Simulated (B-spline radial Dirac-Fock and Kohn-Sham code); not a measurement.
EELS cross sections of the Fl N1 (4s) edge

System: neutral flerovium in the configuration [Rn] 5f14 6d10 7s2 7p2 (predicted ground configuration). The computed values come from a radial B-spline solver: the first Born approximation with generalised oscillator strengths from a Dirac-Hartree-Slater potential (longitudinal and transverse terms; continuum final states only, so no white lines or fine structure). The edge is taken at 3243.5 eV (orbital energy of the model).

Input of the calculation (task.json; shells as n, l, electrons):

```json
{"items": [{
  "Z": 114,
  "q": 0,
  "cfg": [[1, 0, 2], [2, 0, 2], [2, 1, 6], [3, 0, 2], [3, 1, 6], [3, 2, 10], [4, 0, 2], [4, 1, 6], [4, 2, 10], [4, 3, 14], [5, 0, 2], [5, 1, 6], [5, 2, 10], [5, 3, 14], [6, 0, 2], [6, 1, 6], [6, 2, 10], [7, 0, 2], [7, 1, 2]],
  "A": 290,
  "rrms": 6.1036,
  "do": "eels",
  "beams": [[60, 10], [60, 50], [60, 100], [80, 5], [80, 20], [80, 50], [100, 5], [100, 10], [100, 20], [100, 50], [120, 10], [120, 100], [200, 5], [300, 20]]
}]}
```

Command: `python xray2_run.py task.json out`

Edge shape dσ/dE in barn per eV:

```tsv
E − edge (eV)	60 kV, 10 mrad	60 kV, 100 mrad	80 kV, 5 mrad
1	0.00379	0.102	0.00133
3	0.00390	0.106	0.00137
6	0.00401	0.110	0.00140
10	0.00412	0.115	0.00144
15	0.00420	0.120	0.00146
20	0.00424	0.122	0.00148
30	0.00421	0.121	0.00147
40	0.00414	0.121	0.00144
50	0.00407	0.121	0.00142
65	0.00398	0.124	0.00138
80	0.00391	0.125	0.00136
100	0.00382	0.121	0.00133
125	0.00370	0.117	0.00128
150	0.00358	0.114	0.00124
200	0.00338	0.109	0.00117
250	0.00318	0.104	0.00110
300	0.00299	0.100	0.00104
```

For the first setting the maximum lies 20 eV above the edge. The intensity 300 eV above the edge is 71 % of the maximum.
